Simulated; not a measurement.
Reactions of CH2O2Se, SMILES `O=C(O)[SeH]`.

Program: an electronic-structure code. Geometries: PBE0-D4/def2-TZVP. ΔE: electronic, gas phase. CCSD(T)/CBS adds triple-zeta CCSD(T) − MP2 to the extrapolated MP2 energy (def2 sets, frozen cores). This one scheme is used for every species. Functionals use def2-TZVPP. def2 core potentials past Kr. For Ge, Se, Sn outer-core shells are correlated without core-valence functions, which leaves a few kJ/mol of doubt a bond. Scalar relativity is left out up to krypton. Each species was taken in one conformer, which may not be the lowest. Close contacts that the SMILES don't draw, and that count in the energies: H···Si 1.63 Å in `O[SiH]1C[SiH2]1`.

| reaction | B2PLYP (kJ/mol) | CCSD/CBS(def2) (kJ/mol) |
| --- | --- | --- |
| `O=C(O)[SeH]` + `O[SiH]1C[SiH2]1` → `[SeH][SiH]1C[SiH2]1` + `O=C(O)O` | -28 | -36 |
| `O=C(O)[SeH]` + `C=C[SiH2]O` → `O[SiH2]/C=C/[SeH]` + `O=CO` | 7 | 5 |
| `O=C(O)[SeH]` + `[OH][AlH][OH]` → `[OH][Al]([OH])[SeH]` + `O=CO` | -134 | -145 |
| `O=C(O)[SeH]` + H₂ → `O=C[SeH]` + H₂O | -6 | -15 |
| `O=C(O)[SeH]` + `O[SiH]1CN1` → `O[Si]1([SeH])CN1` + `O=CO` | -79 | -88 |
| `O=C(O)[SeH]` + `OPO` → `OP(O)[SeH]` + `O=CO` | -50 | -53 |
| `O=C(O)[SeH]` + `C[O][GeH]([F])[F]` → `C[O][Ge]([F])([F])[SeH]` + `O=CO` | -78 | -83 |
| `O=C(O)[SeH]` + `[SiH3][SeH]` → `O=C(O)[SiH2][SeH]` + H₂Se | -7 | -14 |
| `O=C(O)[SeH]` + `CBO` → `CBOC(=O)O` + H₂Se | 7 | 0 |
| `O=C(O)[SeH]` + `[Cl][SnH3]` → `[Cl][SnH2][SeH]` + `O=CO` | -103 | -115 |

Q: Give the CCSD(T)/CBS values in the same order. (Best estimate.)

A: The calculation gave: -32, 6, -141, -11, -86, -54, -81, -13, 5, -112 kJ/mol.

Largest T1 diagnostic: 0.016, for `O=CO`.

Wall times of runs on species here (2 to 11 atoms): PBE0-D4/def2-TZVPP single point (25 runs), 0.05 to 7 s each on 2 to 4 threads, plus one NVIDIA H100 GPU for one of the runs; PBE0-D4/def2-TZVP vibrational analysis (19 runs), 0.15 s to 4 min each on 2 to 4 threads. They ran on various AMD EPYC, Arm Neoverse and Intel Xeon processors (where recorded). Some hosts and some GPUs were shared with other jobs. The program was a development build.
